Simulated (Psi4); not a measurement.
CHCl₂, doublet (typed; the unrestricted solution is spin-contaminated), at a GFN2-xTB geometry, with bond 2-1 at 1.8 times its length.

Psi4 was given this input:
```
memory 2 GB

molecule mol {
0 2
C     0.142773   -0.008963    0.683594
Cl   -0.199219    2.628348   -0.809818
Cl   -0.053449   -1.451828   -0.182907
H     0.854782   -0.020714    1.491206
}

set {
  basis 6-31g*
  reference uhf
  stability_analysis follow
  scf_type pk
}

energy('scf')
print_variables()
```

Q: What does this run give for the total energy, <S^2>?

A: 
| Item | Value |
|---|---|
| total energy | -957.2740 Eh |
| <S^2> | 1.719 |

These values belong to the state on which the SCF converged, which isn't shown to be the lowest.
